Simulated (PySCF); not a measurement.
These compounds are isomers of formula C$_{7}$H$_{6}$N$_{2}$O.

A. `InChI=1S/C7H6N2O/c1-2-6-8-9-7(10-6)5-3-4-5/h1,5H,3-4H2`
B. SMILES N#C[C@@]12CCC[C@]1(C#N)O2
C. `Nc1coc2cnccc12`

Spectrum 1. 1H NMR (300 MHz, computed): δ 2.31 (m, 2H), 1.89 (m, 2H), 1.71 (m, 1H), 1.60 (m, 1H). 13C{1H} NMR (computed): δ 119.7 (C), 55.6 (C), 34.5 (CH2), 22.6 (CH2).

Spectrum 2. 1H NMR (300 MHz, computed): δ 3.11 (s, 1H), 1.97 (m, 1H), 1.46 (m, 2H), 1.22 (m, 2H). 13C{1H} NMR (computed): δ 177.5 (C), 155.3 (C), 94.4 (CH), 74.7 (C), 14.7 (CH2), 10.3 (CH).

Spectrum 3. 1H NMR (300 MHz, computed): δ 9.06 (s, 1H), 8.80 (d, 1H), 7.54 (d, 1H), 7.41 (s, 1H), 3.24 (br s, 2H). 13C{1H} NMR (computed): δ 157.1 (C), 146.0 (CH), 139.0 (CH), 135.8 (C), 134.0 (C), 132.5 (CH), 116.0 (CH).

[PySCF 2.14.0 with density-fitted response routines: shielding tensors at PBE0/pcSseg-1 (GIAO); GFN2-xTB structure; no relativistic terms; one conformer; equivalent nuclei averaged; no solvent model]

Scale: TMS for 1H (σ = 31.72 ppm), 13C (σ = 186.93 ppm) (reference shieldings calculated alike). Where no couplings were computed, multiplicities follow the n + 1 count of equivalent neighbours, and m marks all less simple cases (inequivalent or close neighbours, rings, F or P nearby). Shifts are as computed. Against solution values, carbons near 30 ppm lie about +3 ppm off and those near 130 ppm about +5 ppm. Of 1211 compounds with measured shifts, 218 miss one by over three times the rms of a fit or turn the order of signals round; such compounds aren't used in these exercises. OH and NH positions are gas-phase values without hydrogen bonding to other molecules.

Question: Match each spectrum to its structure.

Answer: 1–B, 2–A, 3–C.

- Spectrum 1 (B): 4 13C signals; δC 119.7 is a nitrile carbon; δC 55.6 is an epoxide ring carbon.
- Spectrum 2 (A): 6 13C signals; δC 94.4 is a terminal alkyne carbon; δC 74.7 is an alkyne carbon.
- Spectrum 3 (C): 7 13C signals; δC 146.0 is an aromatic CH next to a ring nitrogen; δC 135.8 is an aromatic carbon bearing nitrogen.

Timing: 3 timed runs behind this (PBE0/pcSseg-1 NMR shielding; inputs of 16 atoms) took 24 to 94 s of wall time each, on one thread of Arm Neoverse V2 (where recorded). Some hosts were shared, so the times are rough.
